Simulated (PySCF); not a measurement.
**[Bi(CN)4]−: from a saddle point downhill**

PySCF 2.14.0, RKS PBE0, Bi def2-SVP with ECP60, C def2-SVP, N def2-SVP; non-relativistic Hamiltonian with scalar-relativistic core potentials where named; density fitting; no spin-orbit coupling. Relaxed within the symmetry of its start, the geometry (Td) is

```xyz
9

Bi    0.0000    0.0000    0.0000
C     1.4308    1.4308    1.4308
N     2.1040    2.1040    2.1040
C    -1.4308   -1.4308    1.4308
N    -2.1040   -2.1040    2.1040
C     1.4308   -1.4308   -1.4308
N     2.1040   -2.1040   -2.1040
C    -1.4308    1.4308   -1.4308
N    -2.1040    2.1040   -2.1040
```

and its lowest harmonic modes are -144, -144, -144, 42, 42, 67 cm⁻¹ (negative: unstable). It was moved along the lowest mode and relaxed again.

Where does it end, and how much lower?

In nearly C2v, 1.072 eV lower, after 44 steps:
```xyz
9

Bi   -0.0042    0.8966   -0.0477
C     1.7217    0.6610    1.6978
N     2.5500    0.7516    2.5137
C    -1.2101   -0.5292    1.1981
N    -1.8795   -1.1787    1.8903
C     1.1444   -0.6880   -1.1467
N     1.7927   -1.4238   -1.7690
C    -1.7389    0.5788   -1.7701
N    -2.5544    0.6904   -2.5970
```

How do the contacts change?


| contact | saddle (Å) | end (Å) |
| --- | --- | --- |
| Bi1–C2 (CN) | 2.478 | 2.466 |
| Bi1–C4 (CN) | 2.478 | 2.245 |
| Bi1–C6 (CN) | 2.478 | 2.245 |
| Bi1–C8 (CN) | 2.478 | 2.465 |


Is the end a minimum?

Yes, as far as the noise of the softest modes lets one tell (those above −25 cm⁻¹ count as noise); lowest modes 51, 58, 77, 77, 81, 184 cm⁻¹.

State: singlet.

Timing: 4 timed runs behind this (inputs of 9 atoms) took 60 s to 11 min of wall time each, on 4 threads of AMD EPYC (Zen 3). The hosts were shared with other jobs.
